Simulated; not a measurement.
Db2+, 103 electrons, occupied as [Hg] 5f14 6p5.5 6d2 7s1 6f0.5 (fractional occupations, a model configuration).

Method: Dirac Kohn-Sham, PBEsol, spin-unpolarised, spherical densities, point nucleus; open shells fill j = l - 1/2 first; computed with a radial shooting solver on a logarithmic mesh with Libxc functionals.

Energy parts (eV):
total: -1082527.70
kinetic: 1466244.37
electron-nucleus: -2924075.95
Hartree: 391862.91
exchange-correlation: -16559.02

Orbitals (lengths in bohr, moments of r in powers of bohr):
orbital,occ.,eigenvalue (eV),<1/r>,<r^2>
1s1/2,2,-161786.3,161.9,0.0001743
2s1/2,2,-31893.34,42.30,0.002511
2p1/2,2,-30847.94,42.03,0.001672
2p3/2,4,-23258.32,26.61,0.002826
3s1/2,2,-8391.526,15.01,0.01644
3p1/2,2,-7923.419,14.85,0.01456
3p3/2,4,-6114.863,10.74,0.02057
3d3/2,4,-5427.712,10.65,0.01517
3d5/2,6,-5095.984,9.959,0.01671
4s1/2,2,-2315.553,6.407,0.07446
4p1/2,2,-2098.292,6.273,0.07314
4p3/2,4,-1596.586,4.870,0.09810
4d3/2,4,-1269.301,4.702,0.09437
4d5/2,6,-1183.454,4.458,0.1017
4f5/2,6,-752.2646,4.232,0.08964
4f7/2,8,-727.7471,4.141,0.09295
5s1/2,2,-571.3505,2.930,0.2968
5p1/2,2,-479.5067,2.808,0.3136
5p3/2,4,-343.6043,2.264,0.4207
5d3/2,4,-213.1840,2.049,0.4944
5d5/2,6,-193.4680,1.948,0.5363
5f5/2,6,-46.2138,1.489,0.9302
5f7/2,8,-42.8617,1.446,0.9866
6s1/2,2,-105.0690,1.238,1.369
6p1/2,2,-75.9856,1.114,1.650
6p3/2,3.5,-52.7349,0.8841,2.411
6d3/2,2,-22.2914,0.6280,4.697
6d5/2,0,-20.6532,0.5908,5.246
6f5/2,0.5,-5.7244,0.2113,36.23
6f7/2,0,-5.6966,0.2094,36.82
7s1/2,1,-22.7136,0.4745,8.024
7p1/2,0,-16.5020,0.4011,11.11
7p3/2,0,-13.4360,0.3362,15.56
7d3/2,0,-7.5495,0.2286,34.31
7d5/2,0,-7.3096,0.2213,36.66

The highest occupied level is 6f5/2 at -5.724 eV. The configuration is held as typed, so some empty levels lie below it. Summed over all electrons, <r^2> = 74.86 bohr^2, which gives a Langevin (diamagnetic) susceptibility term of -59.3 x 10^-6 cm^3/mol. The density falls to 0.001 e/bohr^3 at r = 4.23 bohr.

Run on one thread of a shared host, so times are rough (Intel(R) Xeon(R) Platinum 8259CL CPU @ 2.50GHz): 0.46 s of CPU time, 0.46 s wall, 16 iterations on 2626 mesh points.
